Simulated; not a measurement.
Program: an electronic-structure code.

Input:

```yaml
crystal:
  periodic: [false, false, false]
  atoms:
    - { symbol: Ti, position_ang: [-0.047953, -0.082823, 0.00889] }
    - { symbol: Cl, position_ang: [-0.52592, -0.874275, 2.000255] }
    - { symbol: Cl, position_ang: [2.118974, 0.078597, -0.212599] }
    - { symbol: Cl, position_ang: [-0.993562, 1.870918, -0.234307] }
    - { symbol: F, position_ang: [-0.662385, -1.165014, -1.203618] }
    - { symbol: Si, position_ang: [0.064618, 0.109765, 5.112927] }
    - { symbol: H, position_ang: [-0.668268, -1.02761, 5.770899] }
    - { symbol: H, position_ang: [1.534927, 0.09069, 5.428205] }
    - { symbol: H, position_ang: [-0.563729, 1.44035, 5.423749] }
magnetization:
  spin_polarized: true
  initial_magnetization: 1
basis:
  gaussian: { orbitals: def2-SVP }
hamiltonian:
  xc: pbe
neb:
  order_check: false
  images: 5
  f_tol: 0.05
  max_iterations: 8
  optimiser: fire
  climbing: immediate
  final_atoms:
    - { symbol: Ti, position: [0.0333337, 0.0555286, -0.26991483] }
    - { symbol: Cl, position: [-0.00373789, -0.00598486, 2.81275263] }
    - { symbol: Cl, position: [2.21857258, 0.03334732, -0.56234199] }
    - { symbol: Cl, position: [-1.08258249, 1.93434813, -0.56324334] }
    - { symbol: F, position: [-0.8375153, -1.4568414, -0.40287669] }
    - { symbol: Si, position: [-0.01602773, -0.02687852, 4.92305303] }
    - { symbol: H, position: [-0.78727437, -1.23083889, 5.37134871] }
    - { symbol: H, position: [1.40517475, -0.09691917, 5.39236365] }
    - { symbol: H, position: [-0.67324126, 1.23483678, 5.39325982] }
  initial_path: idpp
```

Command:

```bash
$ dft run input.yaml --threads 4 --pin off --max-ram 5120MiB --backend cpu --events-out ev --progress --plain --runs-dir out
```

**Question.** Does this input run?

**Answer.** The program refused the input.

```
Error: 9 input errors — fix all and re-run
  1. invalid value for `neb.final_atoms`: atom 0 takes position alone, and under basis.gaussian position_ang alone
  2. invalid value for `neb.final_atoms`: atom 1 takes position alone, and under basis.gaussian position_ang alone
  3. invalid value for `neb.final_atoms`: atom 2 takes position alone, and under basis.gaussian position_ang alone
  4. invalid value for `neb.final_atoms`: atom 3 takes position alone, and under basis.gaussian position_ang alone
  5. invalid value for `neb.final_atoms`: atom 4 takes position alone, and under basis.gaussian position_ang alone
  6. invalid value for `neb.final_atoms`: atom 5 takes position alone, and under basis.gaussian position_ang alone
  7. invalid value for `neb.final_atoms`: atom 6 takes position alone, and under basis.gaussian position_ang alone
  8. invalid value for `neb.final_atoms`: atom 7 takes position alone, and under basis.gaussian position_ang alone
  9. invalid value for `neb.final_atoms`: atom 8 takes position alone, and under basis.gaussian position_ang alone
```

The PBE/def2-SVP path search behind this (9 atoms in its input) lasted 0.03 s of wall time on 4 threads of Arm Neoverse V1. The host was shared, and the program was a development build.
